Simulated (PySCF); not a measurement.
**Shieldings and the share of exact exchange**

Molecule: SMILES [SiH2]1[SiH](Br)[SiH2][SiH2]1, BrH7Si4.

Geometry:
| atom | x (Å) | y (Å) | z (Å) |
| --- | --- | --- | --- |
| Br1 | 2.548 | 0.922 | -1.162 |
| Si2 | 1.356 | 0.549 | 0.713 |
| Si3 | -0.751 | 1.480 | 0.232 |
| Si4 | -1.143 | -0.484 | -1.030 |
| Si5 | 0.423 | -1.585 | 0.365 |
| H6 | 2.199 | 0.923 | 1.886 |
| H7 | -1.626 | 1.455 | 1.448 |
| H8 | -0.803 | 2.825 | -0.414 |
| H9 | -0.647 | -0.358 | -2.433 |
| H10 | -2.539 | -1.017 | -1.025 |
| H11 | -0.276 | -2.068 | 1.600 |
| H12 | 1.304 | -2.657 | -0.187 |

GIAO shieldings (ppm, equivalent atoms averaged) in PySCF on the PBE0-D3(BJ)/def2-SVP geometry, basis pcSseg-1, gas phase, non-relativistic:

```tsv
functional	exact exchange (%)	σ(Br1)	σ(Si2)	σ(Si3/Si5)	σ(Si4)
BLYP	0	2749.4	314.0	400.3	411.9
BP86	0	2769.3	328.0	413.3	425.9
PBE	0	2770.8	331.9	416.6	429.1
B3LYP	20	2813.3	331.0	413.9	425.7
mPW1PW91	25	2845.8	349.8	429.8	442.0
BHandHLYP	50	2889.1	355.7	433.7	445.0
HF	100	2987.4	400.5	469.5	479.3
```

(1) Fit each shielding as a line in the percentage of exact exchange.

(2) What does the line predict for PBE0 (25 %), and what does the run give?

Results:

(1) σ(Br1) = 2769.0 + 2.27 x (rms 11.4 ppm); σ(Si2) = 323.6 + 0.75 x (rms 6.8 ppm); σ(Si3/Si5) = 409.0 + 0.58 x (rms 6.1 ppm); σ(Si4) = 421.4 + 0.56 x (rms 6.4 ppm). The functionals also differ in their semilocal parts, which the line can't hold; Hartree–Fock has no correlation at all.

(2) σ(Br1): 2825.8 predicted, 2847.4 computed; σ(Si2): 342.4 predicted, 352.3 computed; σ(Si3/Si5): 423.5 predicted, 432.7 computed; σ(Si4): 435.4 predicted, 445.1 computed ppm.

Wall time of the runs with 12 atoms in the input: HF/pcSseg-1 NMR shielding, 13 s; B3LYP/pcSseg-1 NMR shielding, 19 s; BLYP/pcSseg-1 NMR shielding, 25 s; mPW1PW91/pcSseg-1 NMR shielding, 38 s; BHandHLYP/pcSseg-1 NMR shielding, 38 s; PBE0/pcSseg-1 NMR shielding, 39 s. They ran on one thread of Arm Neoverse N1 or Arm Neoverse V1. This isn't a like-for-like benchmark. The hosts were shared with other jobs.
